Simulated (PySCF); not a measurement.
Species: C5H2F3O2 (charge -1).
Numbering: `[O:1]=[C:2]([O-:3])[C:4]#[C:5][C@H:6]([F:7])[CH:8]([F:9])[F:10]` (hydrogens: H11 on C6; H12 on C8)

Structure optimised with GFN2-xTB, isolated species.

Task: What internal coordinates does the optimisation give?

Result: 
```tsv
bond	length (bohr)	order
O1=C2	2.309	double
C2–O3	2.333	single
C2–C4	2.918	single
C4≡C5	2.280	triple
C5–C6	2.745	single
C6–F7	2.628	single
C6–C8	2.902	single
C8–F9	2.548	single
C8–F10	2.584	single
C6–H11	2.082	single
C8–H12	2.079	single
```

Orders are formal, as drawn. A selection of angles:
```tsv
angle	degrees
O1–C2–O3	133.0
O1–C2–C4	118.5
O3–C2–C4	108.5
C2–C4–C5	161.1
C4–C5–C6	178.8
C5–C6–F7	113.2
C5–C6–C8	109.9
C5–C6–H11	110.9
F7–C6–C8	109.0
F7–C6–H11	105.7
C8–C6–H11	107.9
C6–C8–F9	112.6
C6–C8–F10	111.5
C6–C8–H12	110.7
F9–C8–F10	105.5
F9–C8–H12	108.6
F10–C8–H12	107.7
```

Torsions: O1–C2–C4–C5 170° (antiperiplanar); C5–C6–C8–F9 82° (synclinal).

The C–F distances run from 1.348 Å (C8–F9, drawn single) to 1.391 Å (C6–F7, drawn single), a spread of 0.043 Å. C2 (carboxylate carbon) is planar (angles 133.0°, 118.5° and 108.5°, sum 360.0°, 0.00 Å off the plane of its three neighbours). The 4 C–C bonds span 1.206 Å (C4≡C5, drawn triple) to 1.544 Å (C2–C4, drawn single), a spread of 0.338 Å. C4 (alkyne carbon) is bent (angle 161.1°).

Point group: C1 (no symmetry element, even within 0.4 Å). Stationary, but not proved a minimum.

One conformer stands for the species.

The numbers are calculated, not measured.

The TDDFT B3LYP/def2-SVPD run behind this (12 atoms in its input) needed 40 s (wall time) on one thread (processor not recorded).
